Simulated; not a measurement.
Consider the formal exchange of groups at the Al–C bond: `[CH3][Al]([SiH3])[Br]` + `N=CCCl` → `[SiH3][AlH][Br]` + `CC(=N)CCl`.

Computed with an electronic-structure code on PBE0-D4/def2-TZVP structures; ΔE is electronic, products minus reactants. CCSD(T)/CBS adds triple-zeta CCSD(T) − MP2 to the extrapolated MP2 energy (def2 sets, frozen cores). DFT in def2-TZVPP. For Br outer-core shells are correlated without core-valence functions, which leaves a few kJ/mol of doubt a bond. Scalar relativity is left out up to krypton. One conformer a species, not always the lowest.

```
             level  ΔE (kJ/mol)  difference from CCSD(T)/CBS
         r2SCAN-D4         30.5                          3.0
            B2PLYP         28.5                          1.0
               PBE         31.3                          3.8
    MP2/def2-TZVPP         28.0                          0.5
SCS-MP2/def2-TZVPP         24.8                         -2.7
   CCSD/def2-TZVPP         25.9                         -1.6
CCSD(T)/def2-TZVPP         26.6                         -0.9
    MP2/def2-QZVPP         28.4                          0.9
SCS-MP2/def2-QZVPP         25.3                         -2.2
     MP2/CBS(def2)         28.8                          1.3
       CCSD(T)/CBS         27.5                            0
```

Largest T1 diagnostic among the species: 0.011.

In def2-TZVPP, CCSD(T) changes the Hartree–Fock value by +8.5 kJ/mol (the triples alone add +0.8 kJ/mol) and MP2 changes it by +9.8 kJ/mol.

CCSD(T)/CBS has its own doubt, a few kJ/mol and more with outer-core shells, so smaller differences from it don't rank the levels.

Wall times of runs on species here (7 to 11 atoms): PBE0-D4/def2-TZVPP single point (4 runs), 2.6 to 3.9 s each; MP2/def2-QZVPP single point (4 runs), 16 to 39 s each; PBE0-D4/def2-TZVP relaxation (4 runs), 19 to 29 s each; CCSD(T)/def2-TZVPP single point (4 runs), 48 s to 2.9 min each. They ran on 2 to 4 threads of AMD EPYC 7B13 or Arm Neoverse V1. The hosts were shared with other jobs. The program was a development build.
